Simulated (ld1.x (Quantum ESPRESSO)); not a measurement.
Scattering properties, PAW potential for Bi (Z = 83)

ld1.x (Quantum ESPRESSO) 7.5 input, shortened:

```
&input
   title='Bi', zed=83., rel=1, dft='PZ', iswitch=3,
   config='[Xe] 4f14 5d10 5f-2 6s2 6p3'
 /
 &inputp
   pseudotype=3, lpaw=.true., tm=.true., lloc=-2, rcloc=2.60,
   nlcc=.true., new_core_ps=.true., rcore=1.15,
   which_augfun='PSQ', rmatch_augfun=1.85
 /
8
6S  1  0   2.00   0.00  1.65  2.15  0.0
6S  1  0   0.00   1.35  1.65  2.15  0.0
6P  2  1   3.00   0.00  2.25  2.70  0.0
6P  2  1   0.00   0.05  2.25  2.70  0.0
5D  3  2  10.00   0.00  1.80  2.10  0.0
5D  3  2   0.00  -0.65  1.80  2.10  0.0
5F  4  3  -2.00   0.15  2.35  2.65  0.0
5F  4  3  -2.00   1.25  2.35  2.65  0.0
 &test
   configts(1)='5d10 6s2 6p3'
 /
```

The phase is arctan(r·u′/u) with u = r·R(r), unwrapped; energies in Ry, scanned from -4 to 5 Ry. A pole is an energy at which the radial function vanishes at the test radius. The pseudo phase is shifted by a multiple of π to meet the all-electron one at the reference energy, and phase errors are pseudo minus all-electron; the curves can meet again beyond the range given. Levels narrower than the energy grid can be missing from the lists of poles.

| channel | radius (bohr) | reference energy (Ry) | poles, all-electron | poles, pseudo | unbroken range about the reference energy with phases within 0.05 rad | phase error 1 Ry above the reference energy (rad) |
| --- | --- | --- | --- | --- | --- | --- |
| s | 2.97 | -1.08 | -0.51 | -0.51 | the whole range | +0.000 |
| p | 2.97 | -0.35 | 0.90 | 0.90 | below 3.1 | -0.000 |
| d | 2.97 | -2.00 | -1.96, 3.15 | -1.96, 3.19 | the whole range | +0.000 |
| f | 2.97 | 0.15 | 2.22 | 2.23 | below 3.4 | +0.000 |

Phases in the d channel:

```tsv
E (Ry)	all-electron	pseudo
-4.00	1.398	1.398
-3.52	1.385	1.385
-3.04	1.366	1.366
-2.56	1.335	1.335
-2.08	0.985	0.985
-1.60	-1.778	-1.778
-1.12	-1.837	-1.837
-0.64	-1.903	-1.903
-0.16	-2.011	-2.011
0.32	-2.251	-2.250
0.80	-3.000	-2.996
1.28	-4.065	-4.060
1.76	-4.437	-4.433
2.24	-4.582	-4.579
2.72	-4.662	-4.659
3.20	-4.718	-4.713
3.68	-4.763	-4.757
4.16	-4.808	-4.799
4.64	-4.860	-4.845
```

Time and hardware: the calculation behind this took 2.1 s of wall time on one thread (processor not recorded).
